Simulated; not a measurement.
C3H5FZn can be A, `F[C@H]1C[C@@H]1[ZnH]`, or B, `C/C=[C](/F)[ZnH]`.

Program: an electronic-structure code. Geometries: PBE0-D4/def2-TZVP. ΔE: electronic, gas phase. CCSD(T)/CBS is the MP2 limit (def2-TZVPP, def2-QZVPP) plus CCSD(T) − MP2 in def2-TZVPP, frozen cores. DFT in def2-TZVPP. B3LYP here is the variant with VWN-RPA as its local correlation; programs differ in this. Scalar relativity is left out up to krypton.

(1) Which isomer does CCSD(T)/CBS put lower? Give the gap. (Estimate.)

(2) Give E(B) − E(A) in kJ/mol with CCSD/def2-TZVPP, B2PLYP, PBE0-D4, B3LYP, MP2/def2-TZVPP, LDA (SPW92), B3LYP-D4. (An estimate is asked.)

(3) Does the order hold for the free energy at 298.15 K (harmonic terms from PBE0-D4)? (Best estimate.)

Largest T1 diagnostic: 0.014.

## Answers

(1) Computed: B, by 45.6 kJ/mol.

(2) Computed: CCSD/def2-TZVPP -42.6, B2PLYP -49.2, PBE0-D4 -33.1, B3LYP -54.4, MP2/def2-TZVPP -32.6, LDA (SPW92) -27.7, B3LYP-D4 -55.1. None reverses the order clearly.

(3) The calculation gave: Yes: G(B) − G(A) = -51.3 kJ/mol.

From r2SCAN to r2SCAN0 (25 % exact exchange), in def2-TZVPP and without D4, E(B) − E(A) moves by +7.6 kJ/mol. At CCSD(T), def2-SVP lies +8.2 kJ/mol from the extrapolated value and def2-TZVPP +1.3 kJ/mol.

Wall-clock times of runs on species here (10 atoms): PBE0-D4/def2-TZVPP single point (2 runs), 2.8 to 3.7 s each; PBE0-D4/def2-TZVP vibrational analysis (2 runs), 86 s to 2.4 min each. They ran on 4 threads of Arm Neoverse V1 or Intel Xeon at 2.6 GHz (where recorded). Some hosts were shared with other jobs. The program was a development build.
